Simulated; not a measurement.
Ionisation ladder of thallium, from Tl XLV to Tl LXVI. Each ion is in the ground configuration listed by NIST, and IE = E(next ion) - E(this ion). All-electron calculation, Dirac Kohn-Sham, relativistic LDA (MacDonald-Vosko exchange, VWN5 correlation), spin-unpolarised, spherical densities, finite nucleus; open shells fill j = l - 1/2 first; Fermi nuclear charge, rms radius 5.4759 fm. Program: a radial shooting solver on a logarithmic mesh with Libxc functionals.

species        configuration  IE, Delta-SCF (eV)  -e(HOMO) (eV)   HOMO  <r> HOMO (bohr)  IE, NIST (eV)       kind  error (eV)
Tl XLV              [Kr] 4d1              2205.3         2173.2  4d3/2            0.360           2202     theory        +3.3
Tl XLVI                 [Kr]              2448.2         2417.1  4p3/2            0.371           2447     theory        +1.2
Tl XLVII   [Ar] 3d10 4s2 4p5              2510.6         2479.4  4p3/2            0.369           2508     theory        +2.6
Tl XLVIII  [Ar] 3d10 4s2 4p4              2573.3         2541.9  4p3/2            0.367           2574     theory        -0.7
Tl XLIX    [Ar] 3d10 4s2 4p3              2636.2         2604.7  4p3/2            0.365           2635     theory        +1.2
Tl L       [Ar] 3d10 4s2 4p2              2861.5         2827.9  4p1/2            0.342           2854     theory        +7.5
Tl LI      [Ar] 3d10 4s2 4p1              2928.6         2895.1  4p1/2            0.341           2925     theory        +3.6
Tl LII         [Ar] 3d10 4s2              3105.5         3072.8  4s1/2            0.344           3094     theory       +11.5
Tl LIII        [Ar] 3d10 4s1              3169.8         3138.1  4s1/2            0.343           3165  semi-emp.        +5.1
Tl LIV             [Ar] 3d10              5228.7         5156.7  3d5/2            0.159           5234     theory        -5.3
Tl LV               [Ar] 3d9              5373.8         5301.0  3d5/2            0.158           5371     theory        +2.8
Tl LVI              [Ar] 3d8              5520.3         5446.8  3d5/2            0.157           5518     theory        +2.3
Tl LVII             [Ar] 3d7              5668.3         5594.1  3d5/2            0.156           5674     theory        -5.7
Tl LVIII            [Ar] 3d6              5817.8         5742.8  3d5/2            0.155           5824     theory        -6.2
Tl LIX              [Ar] 3d5              5968.6         5893.0  3d5/2            0.154           5969     theory        -0.4
Tl LX               [Ar] 3d4              6239.0         6160.6  3d3/2            0.148           6241     theory        -2.0
Tl LXI              [Ar] 3d3              6396.6         6317.6  3d3/2            0.147           6392     theory        +4.6
Tl LXII             [Ar] 3d2              6555.6         6475.9  3d3/2            0.146           6560     theory        -4.4
Tl LXIII            [Ar] 3d1              6716.0         6635.6  3d3/2            0.145           6714     theory        +2.0
Tl LXIV                 [Ar]              7145.5         7076.5  3p3/2            0.169           7146     theory        -0.5
Tl LXV          [Ne] 3s2 3p5              7283.8         7214.5  3p3/2            0.168           7281     theory        +2.8
Tl LXVI         [Ne] 3s2 3p4              7422.6         7353.1  3p3/2            0.167           7430     theory        -7.4

Reference values: NIST Atomic Spectra Database (exp. = measured, semi-emp. = semi-empirical, theory = theoretical value adopted there). Errors are taken from the NIST values before rounding. The ionisation energy per charge of the ion left behind rises most, in proportion, at Tl LIV ([Ar] 3d10), from 59.808 to 96.828 eV. Spin polarisation and multiplet splitting are left out, so open shells lie too high by an amount that depends on their filling.

Beside tabulated values, note that spin-unpolarised runs miss the spin-polarisation part of the exchange energy of open shells.

Time and hardware: 23 timed runs behind this took 0.05 to 0.09 s of wall time each (median 0.07 s), on one thread (processor not recorded).
